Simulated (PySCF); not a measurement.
# CH9ClGeOSi2

The system: CH9ClGeOSi2, a small molecule; neutral, singlet. The structure, one conformer, was relaxed in the gas phase by PBE0-D3(BJ)/def2-SVP. No frequency run checks that it is a minimum.

SMILES: [OH][Ge]([SiH3])([Cl])[CH2][SiH3]

```csv
atom,x (Å),y (Å),z (Å)
Ge1,0.435,-0.814,-0.334
Si2,2.614,0.134,-0.276
C3,-1.073,0.338,-0.782
Si4,-1.982,0.978,0.742
O5,0.175,-1.528,1.277
Cl6,0.430,-2.452,-1.779
H7,3.596,-0.925,0.095
H8,2.648,1.246,0.720
H9,2.921,0.673,-1.634
H10,-0.703,1.185,-1.382
H11,-1.763,-0.236,-1.421
H12,-1.025,1.637,1.680
H13,-2.668,-0.143,1.450
H14,-3.015,1.980,0.334
H15,-0.600,-2.101,1.322
```

Shieldings: GIAO PBE0/pcSseg-1. Shifts are against computed references at the same level: C TMS (σ 184.4 ppm), H TMS (σ 31.27 ppm), Si TMS (σ 352.0 ppm). Core levels by delta-SCF with SCAN, pcX-2 on the ionised atom and pcseg-1 elsewhere, spin-free X2C (2p3/2 is the spin-free 2p value less a third of a first-order spin-orbit splitting); from the vacuum level, for chosen atoms.

Q: Give the shieldings and core levels atom by atom.

A: 
```json
{"atoms": "Ge1", "bonded to": "1 C + 1 Cl + 1 O + 1 Si", "σ (ppm)": "1197.7", "δ (ppm)": "-", "core level (eV)": "-"}
{"atoms": "Si2", "bonded to": "1 Ge + 3 H", "σ (ppm)": "449.8", "δ (ppm)": "-97.8", "core level (eV)": "2p3/2 106.93"}
{"atoms": "C3", "bonded to": "1 Ge + 1 Si + 2 H", "σ (ppm)": "178.1", "δ (ppm)": "6.3", "core level (eV)": "1s 290.18"}
{"atoms": "Si4", "bonded to": "1 C + 3 H", "σ (ppm)": "423.8", "δ (ppm)": "-71.8", "core level (eV)": "2p3/2 106.83"}
{"atoms": "O5", "bonded to": "1 Ge + 1 H", "σ (ppm)": "267.7", "δ (ppm)": "-", "core level (eV)": "1s 537.95"}
{"atoms": "Cl6", "bonded to": "1 Ge", "σ (ppm)": "854.6", "δ (ppm)": "-", "core level (eV)": "2p3/2 205.14"}
{"atoms": "H7 H8 H9", "bonded to": "1 Si", "σ (ppm)": "27.51", "δ (ppm)": "3.76", "core level (eV)": "-"}
{"atoms": "H10", "bonded to": "1 C", "σ (ppm)": "30.70", "δ (ppm)": "0.57", "core level (eV)": "-"}
{"atoms": "H11", "bonded to": "1 C", "σ (ppm)": "30.57", "δ (ppm)": "0.70", "core level (eV)": "-"}
{"atoms": "H12 H13 H14", "bonded to": "1 Si", "σ (ppm)": "27.29", "δ (ppm)": "3.97", "core level (eV)": "-"}
{"atoms": "H15", "bonded to": "1 O", "σ (ppm)": "30.09", "δ (ppm)": "1.17", "core level (eV)": "-"}
```

Values are those of this one static structure, with the three H of a rotating XH3 group averaged; atoms that internal rotation interchanges would show their mean in an NMR spectrum.

Q: By CAM-B3LYP/def2-SVPD (TDDFT singlets, Tamm-Dancoff triplets, ionisation by delta-SCF), where does absorption start, and what does vertical ionisation take?

A: The lowest singlet lies at 6.61 eV (f 0.072), the strongest of the first 6 at 7.25 eV (f 0.211), the lowest triplet at 5.96 eV; vertical ionisation takes 10.00 eV.

Shieldings and excitations lack spin-orbit coupling, which matters at and next to atoms heavier than Zn.

Time and hardware: 3 timed runs behind this (inputs of 15 atoms) needed 39 s to 5.2 min of wall time each, on one thread of Arm Neoverse V1. Among them: PBE0/pcSseg-1 NMR shielding, 39 s; TDDFT CAM-B3LYP/def2-SVPD, 5.2 min. The times give a sense of scale, and aren't a controlled comparison. The hosts were shared with other jobs, which can slow a run.
